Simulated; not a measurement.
Reactions of `[OH][In]([OH])[Br]`.

Gas-phase electronic energies from the program, PBE0-D4/def2-TZVP geometries. CCSD(T)/CBS is the MP2 limit (def2-TZVPP, def2-QZVPP) plus CCSD(T) − MP2 in def2-TZVPP, frozen cores. def2 core potentials past Kr. For Br, In, Sn outer-core shells are correlated without core-valence functions, which leaves a few kJ/mol of doubt a bond. Scalar relativity is left out up to krypton. One conformer a species, not always the lowest.

Order these by ΔE at CCSD(T)/CBS, lowest first. (Estimate.)
A. `[OH][In]([OH])[Br]` + `CS[SiH](N)O` → `[NH2][In]([OH])[Br]` + `CS[SiH](O)O`
B. `[OH][In]([OH])[Br]` + `CO[SiH](S)Cl` → `C[O][In]([OH])[Br]` + `O[SiH](S)Cl`
C. `[OH][In]([OH])[Br]` + `O[SiH3]` → `[OH][In]([OH])[O][SiH3]` + HBr
D. `[OH][In]([OH])[Br]` + `[OH][SnH]([OH])[Cl]` → `[OH][In]([Cl])[Br]` + `[OH][SnH]([OH])[OH]`

A (-35.4 kJ/mol), D (-18.8 kJ/mol), B (+4.3 kJ/mol), C (+90.5 kJ/mol).

Largest T1 diagnostic: 0.016, for `[OH][In]([OH])[O][SiH3]`.

Wall-clock times of runs on species here: PBE0-D4/def2-TZVP vibrational analysis (9 runs), 3.5 s to 2.9 min each. They ran on 2 to 4 threads of various AMD EPYC and Arm Neoverse processors (where recorded), plus one NVIDIA H100 GPU for 2 of the runs. Some shared hosts and GPUs; development build.
